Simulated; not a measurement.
The numbers below are computed, except where a source is named.
The nickel ion Ni+, configuration [Ar] 3d9. Level of theory: Dirac Kohn-Sham, BLYP, spin-unpolarised, spherical densities, point nucleus; open shells fill j = l - 1/2 first (a radial shooting solver on a logarithmic mesh with Libxc functionals).

Unscreened Slater integrals over Kohn-Sham orbitals (hartree). Large and small components are both included.

| integral | value |
|---|---|
| F0(3d5/2,3d5/2) | 0.88204 |
| F2(3d5/2,3d5/2) | 0.38988 |
| F4(3d5/2,3d5/2) | 0.23933 |
| F0(3d5/2,3d3/2) | 0.88569 |
| F2(3d5/2,3d3/2) | 0.39167 |
| G2(3d5/2,3d3/2) | 0.39133 |
| G4(3d5/2,3d3/2) | 0.24027 |
| F0(3d5/2,3p3/2) | 0.99588 |
| F2(3d5/2,3p3/2) | 0.45510 |
| G1(3d5/2,3p3/2) | 0.56278 |
| G3(3d5/2,3p3/2) | 0.33749 |
| F0(3d5/2,3p1/2) | 1.0017 |
| G3(3d5/2,3p1/2) | 0.33892 |
| F0(3d3/2,3d3/2) | 0.88938 |
| F2(3d3/2,3d3/2) | 0.39350 |
| F0(3d3/2,3p3/2) | 1.0005 |
| F2(3d3/2,3p3/2) | 0.45769 |
| G1(3d3/2,3p3/2) | 0.56581 |
| G3(3d3/2,3p3/2) | 0.33940 |
| F0(3d3/2,3p1/2) | 1.0064 |
| G1(3d3/2,3p1/2) | 0.56912 |
| F0(3p3/2,3p3/2) | 1.1480 |
| F2(3p3/2,3p3/2) | 0.57104 |
| F0(3p3/2,3p1/2) | 1.1557 |
| G2(3p3/2,3p1/2) | 0.57431 |
| F0(3p1/2,3p1/2) | 1.1635 |

Cost: the calculation behind this took 0.09 s on one thread (processor not recorded).
